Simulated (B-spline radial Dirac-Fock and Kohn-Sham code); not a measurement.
Rn 3p1/2: cross section and angular parameters

System: atomic radon in the configuration [Xe] 4f14 5d10 6s2 6p6; threshold 4159.0 eV (tabulated edge). These are calculated numbers from a radial B-spline solver; the model is Dirac-Hartree-Slater photoionisation with a Latter tail; cross sections with all multipoles, angular parameters from the dipole term and its interference with E2.

```csv
hν (eV),σ (kb),β,γ,δ
6000,16.3,1.470,0.198,0.016
6390,14.8,1.506,0.116,0.008
6860,13.2,1.536,0.052,0.003
7090,12.5,1.547,0.032,0.002
8230,9.61,1.579,0.009,-0.001
8340,9.38,1.581,0.012,-0.001
9251.7,7.74,1.589,0.056,-0.001
9970,?,?,?,?
12500,4.26,1.580,0.361,0.006
13100,3.86,1.576,0.426,0.008
```

Question: Give the values at 9970 eV.

Answer: σ = 6.71 kb, β = 1.591, γ = 0.110, δ = 0.000.
